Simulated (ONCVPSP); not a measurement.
## Plane-wave convergence, ONCV potential for gold

| Property | Result |
| --- | --- |
| Element | Au (Z = 79) |
| Generator | ONCVPSP 4.0.1 |
| Type | optimised norm-conserving Vanderbilt (ONCV) |
| Functional | PBE |
| Relativity | scalar-relativistic |
| Frozen core | [Xe] 4f14 |
| Valence charge | 11 |
| Reference configuration | 5d10 6s1 |
| Partial waves | 6s: rc 2.50 bohr, ncon 3, nbas 6, qcut 2.9 1/bohr, 1 projector; p scattering state at 0.28 Ha: rc 2.50 bohr, ncon 3, nbas 6, qcut 2.6 1/bohr, 2 projectors, debl 3.4 Ha; 5d: rc 1.35 bohr, ncon 4, nbas 9, qcut 6.8 1/bohr, 2 projectors, debl 3.1 Ha |
| Local potential | polynomial inside 1.05 bohr (lpopt 5, dvloc0 -1 Ha) |
| Core correction | Teter function fitted to the true core (icmod 2), fcfact 0.3 |

In the p channel the program set the typed energies aside and used 0.050, 3.450 Ha.

Q: For each optimised wave give the share of its norm inside rc, the residual kinetic energy above qcut (Ha) and the cutoffs (Ha) for errors of 10, 1, 0.1 and 0.01 mHa per electron.

A:

```json
{"wave": "6s", "norm inside rc": "0.425", "residual KE": "5.8e-04", "10 mHa": "2.5", "1 mHa": "3.9", "0.1 mHa": "12.6", "0.01 mHa": "22.7"}
{"wave": "p projector 1", "norm inside rc": "0.221", "residual KE": "9.6e-04", "10 mHa": "1.0", "1 mHa": "3.4", "0.1 mHa": "12.6", "0.01 mHa": "17.6"}
{"wave": "p projector 2", "norm inside rc": "0.122", "residual KE": "1.6e-01", "10 mHa": "9.6", "1 mHa": "20.6", "0.1 mHa": "25.1", "0.01 mHa": "35.5"}
{"wave": "5d", "norm inside rc": "0.420", "residual KE": "1.2e-04", "10 mHa": "15.6", "1 mHa": "19.7", "0.1 mHa": "23.7", "0.01 mHa": "51.0"}
{"wave": "d projector 2", "norm inside rc": "0.078", "residual KE": "2.1e-04", "10 mHa": "16.1", "1 mHa": "20.6", "0.1 mHa": "24.3", "0.01 mHa": "39.1"}
```

The occupied waves need 20 Ha and 24 Ha for 1 and 0.1 mHa. Note: ghosts flagged at negative energy: s at -344.0 eV, p at -83.6 eV, s at -3.1 eV (a further GHOST(-) flag falls on a real empty level of the atom); no localised positive-energy state flagged. A true bound ghost makes a file unfit for plane-wave use. 4 of 4 tests not solved or not reliable.

Timing: the ONCVPSP run behind this took 3.6 s of wall time on one thread (processor not recorded).
